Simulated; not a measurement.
Born–Oppenheimer molecular dynamics of C₄H₁₀OSi (16 atoms, charge 0, multiplicity 1). It starts at the highest image of a converged band. Of that band: Neighbouring images differ by up to 1.5 eV, so the band resolves the path poorly. A vibrational analysis at the climbing image gives one clearly imaginary mode, 1646i cm⁻¹: a first-order saddle point.

Method: RKS r2SCANh-D4/STO-3G.

- ensemble: NVE (velocity Verlet)
- time step: 0.5 fs
- steps asked: 110
- starting velocities drawn for: 100 K
- seed: 6446

Frames 1 fs apart, positions in Å, forces in eV/Å.

Velocities at 30.0 fs (Å/ps):

```
C -5.08 0.48 -3.65
C 0.38 -0.49 0.34
C 6.68 -1.73 13.54
O -1.69 1.10 3.47
C 0.41 0.27 -1.10
Si 1.27 -2.77 -0.11
H -3.70 7.33 1.99
H -24.36 1.87 -7.22
H 3.02 0.55 13.71
H 3.67 90.87 -138.20
H -5.75 0.55 6.57
H 4.98 -17.30 -2.23
H -1.32 -8.02 -15.49
H -7.24 -1.78 -2.82
H -11.50 -11.01 -6.91
H 5.30 14.08 -10.10
```

```xyz
16
Properties=species:S:1:pos:R:3:forces:R:3 time_fs=30.0 energy_less_start_eV=-1.567 T=966
C -1.300 -0.924 -0.977 -0.44 0.25 -0.78
C 0.001 -0.760 -0.276 2.45 2.15 2.47
C 0.524 -1.629 0.720 -0.58 -1.70 -5.66
O 1.865 -1.430 1.025 1.94 1.35 1.83
C 0.757 0.599 -0.404 -1.37 0.10 0.14
Si -0.191 2.054 0.435 0.69 -0.61 -0.42
H -1.698 -1.904 -0.774 -0.48 -0.78 0.05
H -1.175 -0.810 -2.076 -0.10 0.03 0.44
H -2.035 -0.168 -0.637 0.19 -0.20 -0.18
H 0.590 -2.587 0.104 -1.95 -0.75 1.91
H 2.063 -2.180 1.686 -0.03 0.08 -0.12
H 1.745 0.457 0.056 -0.09 0.09 0.04
H 0.917 0.844 -1.473 -0.22 -0.09 0.33
H -1.493 2.232 -0.141 -0.16 -0.07 -0.13
H -0.351 1.850 1.852 0.07 -0.10 0.03
H 0.555 3.258 0.211 0.10 0.24 0.05
16
Properties=species:S:1:pos:R:3:forces:R:3 time_fs=31.0 energy_less_start_eV=-1.165 T=744
C -1.305 -0.924 -0.981 -0.23 0.25 -0.51
C 0.002 -0.760 -0.275 2.38 2.59 2.42
C 0.530 -1.631 0.732 -1.41 -1.63 -6.13
O 1.863 -1.428 1.029 2.13 1.24 1.95
C 0.757 0.599 -0.405 -1.13 0.02 -0.25
Si -0.190 2.051 0.435 0.66 -0.14 -0.72
H -1.704 -1.901 -0.772 -0.49 -0.84 0.06
H -1.200 -0.808 -2.081 -0.01 0.05 0.45
H -2.031 -0.168 -0.624 0.14 -0.16 -0.20
H 0.584 -2.501 -0.025 -1.62 -1.26 2.18
H 2.058 -2.179 1.692 0.05 0.13 -0.15
H 1.749 0.440 0.054 -0.27 0.21 -0.05
H 0.915 0.835 -1.486 -0.24 -0.09 0.70
H -1.501 2.230 -0.145 0.08 -0.11 -0.05
H -0.362 1.839 1.845 0.10 -0.09 0.13
H 0.560 3.273 0.202 -0.14 -0.16 0.17
16
Properties=species:S:1:pos:R:3:forces:R:3 time_fs=32.0 energy_less_start_eV=-0.827 T=558
C -1.310 -0.923 -0.986 -0.11 -0.13 0.00
C 0.005 -0.757 -0.271 2.10 2.77 2.22
C 0.535 -1.635 0.738 -1.99 -1.67 -6.32
O 1.864 -1.426 1.034 2.05 1.12 1.84
C 0.756 0.600 -0.406 -0.89 -0.06 -0.42
Si -0.188 2.048 0.435 0.58 0.24 -0.93
H -1.715 -1.905 -0.769 -0.33 -0.53 -0.01
H -1.225 -0.806 -2.082 0.11 0.08 0.29
H -2.026 -0.170 -0.613 0.03 -0.07 -0.18
H 0.564 -2.426 -0.133 -1.20 -1.44 2.42
H 2.052 -2.177 1.696 0.15 0.10 -0.10
H 1.751 0.425 0.051 -0.38 0.33 -0.11
H 0.910 0.826 -1.493 -0.21 -0.04 0.82
H -1.508 2.227 -0.148 0.29 -0.14 0.03
H -0.373 1.827 1.840 0.13 -0.07 0.20
H 0.564 3.286 0.194 -0.32 -0.50 0.27
16
Properties=species:S:1:pos:R:3:forces:R:3 time_fs=33.0 energy_less_start_eV=-0.589 T=426
C -1.316 -0.922 -0.990 -0.04 -0.66 0.65
C 0.010 -0.752 -0.266 1.64 2.67 1.90
C 0.539 -1.640 0.739 -2.29 -1.61 -6.19
O 1.865 -1.423 1.041 1.76 1.01 1.56
C 0.754 0.600 -0.408 -0.71 -0.12 -0.36
Si -0.186 2.045 0.434 0.47 0.47 -1.03
H -1.729 -1.915 -0.766 -0.07 -0.01 -0.12
H -1.249 -0.803 -2.080 0.22 0.10 0.03
H -2.021 -0.172 -0.604 -0.12 0.05 -0.14
H 0.531 -2.365 -0.218 -0.75 -1.48 2.55
H 2.049 -2.174 1.700 0.24 0.01 0.00
H 1.749 0.414 0.047 -0.38 0.43 -0.13
H 0.904 0.816 -1.492 -0.16 0.06 0.66
H -1.512 2.222 -0.152 0.44 -0.15 0.08
H -0.382 1.814 1.837 0.17 -0.04 0.20
H 0.565 3.295 0.188 -0.43 -0.70 0.33
16
Properties=species:S:1:pos:R:3:forces:R:3 time_fs=34.0 energy_less_start_eV=-0.454 T=351
C -1.322 -0.922 -0.994 0.05 -1.06 1.27
C 0.017 -0.746 -0.260 1.04 2.36 1.50
C 0.541 -1.647 0.735 -2.30 -1.42 -5.84
O 1.867 -1.419 1.048 1.32 0.89 1.22
C 0.752 0.600 -0.410 -0.63 -0.13 -0.07
Si -0.184 2.043 0.433 0.34 0.51 -0.97
H -1.743 -1.924 -0.765 0.19 0.46 -0.21
H -1.270 -0.798 -2.078 0.33 0.12 -0.22
H -2.017 -0.174 -0.596 -0.24 0.14 -0.11
H 0.492 -2.318 -0.278 -0.31 -1.52 2.57
H 2.047 -2.171 1.703 0.29 -0.10 0.10
H 1.743 0.406 0.043 -0.26 0.49 -0.09
H 0.895 0.807 -1.485 -0.09 0.18 0.27
H -1.512 2.216 -0.155 0.49 -0.15 0.09
H -0.389 1.800 1.835 0.21 -0.01 0.14
H 0.563 3.297 0.185 -0.43 -0.74 0.36
16
Properties=species:S:1:pos:R:3:forces:R:3 time_fs=35.0 energy_less_start_eV=-0.413 T=329
C -1.327 -0.923 -0.997 0.20 -1.13 1.70
C 0.024 -0.737 -0.252 0.33 1.96 1.09
C 0.541 -1.654 0.727 -2.06 -1.08 -5.40
O 1.871 -1.415 1.056 0.80 0.69 0.89
C 0.749 0.600 -0.412 -0.62 -0.07 0.32
Si -0.182 2.040 0.431 0.20 0.38 -0.80
H -1.756 -1.929 -0.765 0.35 0.70 -0.25
H -1.289 -0.793 -2.078 0.40 0.11 -0.32
H -2.015 -0.175 -0.589 -0.30 0.16 -0.11
H 0.449 -2.286 -0.314 0.10 -1.65 2.53
H 2.048 -2.169 1.708 0.30 -0.17 0.15
H 1.736 0.404 0.037 -0.04 0.52 -0.01
H 0.886 0.800 -1.476 -0.01 0.30 -0.24
H -1.508 2.209 -0.157 0.44 -0.13 0.06
H -0.394 1.787 1.835 0.24 0.03 0.04
H 0.556 3.292 0.186 -0.33 -0.61 0.35
16
Properties=species:S:1:pos:R:3:forces:R:3 time_fs=36.0 energy_less_start_eV=-0.457 T=353
C -1.333 -0.924 -0.998 0.42 -0.80 1.82
C 0.031 -0.727 -0.243 -0.43 1.53 0.71
C 0.539 -1.662 0.714 -1.61 -0.60 -4.94
O 1.875 -1.411 1.065 0.27 0.38 0.65
C 0.746 0.600 -0.413 -0.62 0.09 0.66
Si -0.180 2.038 0.430 0.07 0.09 -0.53
H -1.765 -1.928 -0.768 0.40 0.65 -0.22
H -1.304 -0.786 -2.080 0.45 0.09 -0.23
H -2.016 -0.175 -0.584 -0.29 0.11 -0.13
H 0.408 -2.270 -0.326 0.42 -1.90 2.45
H 2.052 -2.168 1.714 0.26 -0.15 0.13
H 1.727 0.406 0.031 0.21 0.51 0.08
H 0.877 0.796 -1.469 0.04 0.38 -0.66
H -1.499 2.200 -0.158 0.29 -0.10 0.00
H -0.397 1.774 1.835 0.27 0.07 -0.07
H 0.546 3.281 0.191 -0.14 -0.33 0.30
16
Properties=species:S:1:pos:R:3:forces:R:3 time_fs=37.0 energy_less_start_eV=-0.581 T=422
C -1.337 -0.927 -0.998 0.73 -0.14 1.67
C 0.038 -0.715 -0.234 -1.18 1.05 0.39
C 0.536 -1.671 0.698 -1.00 0.04 -4.44
O 1.878 -1.406 1.073 -0.25 -0.02 0.47
C 0.742 0.600 -0.415 -0.53 0.36 0.76
Si -0.178 2.035 0.428 -0.05 -0.28 -0.22
H -1.771 -1.921 -0.773 0.32 0.32 -0.13
H -1.314 -0.779 -2.085 0.47 0.03 0.01
H -2.019 -0.173 -0.579 -0.22 -0.01 -0.18
H 0.370 -2.272 -0.314 0.62 -2.26 2.30
H 2.059 -2.169 1.721 0.18 -0.07 0.03
H 1.721 0.413 0.026 0.41 0.49 0.14
H 0.869 0.795 -1.468 0.04 0.37 -0.79
H -1.488 2.191 -0.160 0.07 -0.05 -0.09
H -0.398 1.762 1.834 0.28 0.11 -0.16
H 0.534 3.267 0.198 0.10 0.05 0.22
16
Properties=species:S:1:pos:R:3:forces:R:3 time_fs=38.0 energy_less_start_eV=-0.781 T=532
C -1.342 -0.929 -0.997 1.10 0.71 1.37
C 0.044 -0.703 -0.225 -1.86 0.44 0.10
C 0.532 -1.680 0.677 -0.26 0.87 -3.84
O 1.882 -1.402 1.083 -0.73 -0.46 0.33
C 0.738 0.601 -0.415 -0.26 0.73 0.60
Si -0.176 2.033 0.426 -0.16 -0.62 0.05
H -1.774 -1.911 -0.779 0.17 -0.18 0.01
H -1.320 -0.772 -2.090 0.48 -0.03 0.31
H -2.025 -0.172 -0.577 -0.12 -0.13 -0.23
H 0.339 -2.296 -0.280 0.65 -2.67 2.04
H 2.067 -2.170 1.728 0.08 0.03 -0.08
H 1.719 0.424 0.023 0.47 0.46 0.14
H 0.860 0.797 -1.474 -0.01 0.28 -0.56
H -1.476 2.181 -0.162 -0.17 0.00 -0.18
H -0.395 1.750 1.832 0.28 0.13 -0.20
H 0.524 3.253 0.207 0.34 0.45 0.14
16
Properties=species:S:1:pos:R:3:forces:R:3 time_fs=39.0 energy_less_start_eV=-1.058 T=685
C -1.345 -0.931 -0.994 1.46 1.46 1.08
C 0.049 -0.690 -0.215 -2.41 -0.42 -0.20
C 0.528 -1.688 0.654 0.59 1.84 -3.11
O 1.885 -1.397 1.092 -1.18 -0.85 0.16
C 0.733 0.602 -0.415 0.17 1.15 0.30
Si -0.174 2.030 0.424 -0.24 -0.82 0.23
H -1.775 -1.902 -0.785 0.02 -0.65 0.13
H -1.321 -0.764 -2.092 0.46 -0.09 0.52
H -2.032 -0.171 -0.576 -0.05 -0.22 -0.25
H 0.313 -2.345 -0.227 0.51 -2.97 1.67
H 2.076 -2.171 1.735 -0.03 0.10 -0.16
H 1.721 0.441 0.021 0.37 0.42 0.06
H 0.852 0.802 -1.485 -0.07 0.12 -0.10
H -1.465 2.171 -0.166 -0.36 0.04 -0.24
H -0.391 1.740 1.828 0.25 0.13 -0.18
H 0.517 3.244 0.217 0.51 0.75 0.07
16
Properties=species:S:1:pos:R:3:forces:R:3 time_fs=40.0 energy_less_start_eV=-1.414 T=882
C -1.348 -0.931 -0.991 1.69 1.86 0.93
C 0.051 -0.678 -0.205 -2.84 -1.51 -0.54
C 0.525 -1.695 0.628 1.48 2.65 -2.41
O 1.888 -1.393 1.101 -1.61 -1.10 -0.06
C 0.729 0.604 -0.415 0.70 1.53 0.01
Si -0.172 2.027 0.422 -0.29 -0.76 0.28
H -1.775 -1.900 -0.790 -0.02 -0.85 0.20
H -1.318 -0.758 -2.089 0.44 -0.13 0.57
H -2.039 -0.173 -0.578 -0.03 -0.25 -0.22
H 0.292 -2.422 -0.158 0.28 -2.89 1.43
H 2.085 -2.172 1.740 -0.13 0.09 -0.19
H 1.727 0.461 0.019 0.15 0.36 -0.07
H 0.843 0.809 -1.498 -0.13 -0.04 0.37
H -1.458 2.161 -0.172 -0.46 0.08 -0.25
H -0.383 1.731 1.822 0.21 0.12 -0.11
H 0.514 3.242 0.229 0.55 0.83 0.04
16
Properties=species:S:1:pos:R:3:forces:R:3 time_fs=41.0 energy_less_start_eV=-1.828 T=1110
C -1.349 -0.930 -0.987 1.72 1.75 0.99
C 0.052 -0.667 -0.197 -3.17 -2.63 -0.92
C 0.523 -1.699 0.600 2.25 2.70 -2.00
O 1.890 -1.390 1.111 -2.00 -1.18 -0.34
C 0.725 0.607 -0.415 1.20 1.80 -0.15
Si -0.170 2.024 0.420 -0.32 -0.42 0.21
H -1.776 -1.905 -0.792 0.09 -0.67 0.18
H -1.311 -0.753 -2.081 0.43 -0.13 0.44
H -2.047 -0.177 -0.582 -0.08 -0.20 -0.16
H 0.274 -2.527 -0.075 0.16 -2.00 1.59
H 2.093 -2.171 1.743 -0.21 -0.01 -0.17
H 1.734 0.484 0.016 -0.10 0.28 -0.20
H 0.832 0.815 -1.507 -0.16 -0.16 0.68
H -1.455 2.152 -0.181 -0.43 0.11 -0.19
H -0.374 1.723 1.816 0.16 0.09 0.01
H 0.517 3.247 0.240 0.45 0.67 0.04
```

Of the whole run (55 fs, mean temperature of the second half 923 K): The conserved energy stayed within 0.37 meV per atom of its start (net change -0.034 meV per atom), so the integration is sound. The system heated up, since it started high on the potential surface and ran downhill. A run of 0.055 ps of so small a system gives no equilibrium averages. The orbitals stay closed-shell, which can raise the energy where a bond breaks towards radicals; this wasn't checked here. Limits of this set-up: minimal basis.

Run time: 7.6 min on 1 thread of Intel(R) Xeon(R) Platinum 8488C (Sapphire Rapids), on a shared host, peak memory 0.17 GiB.
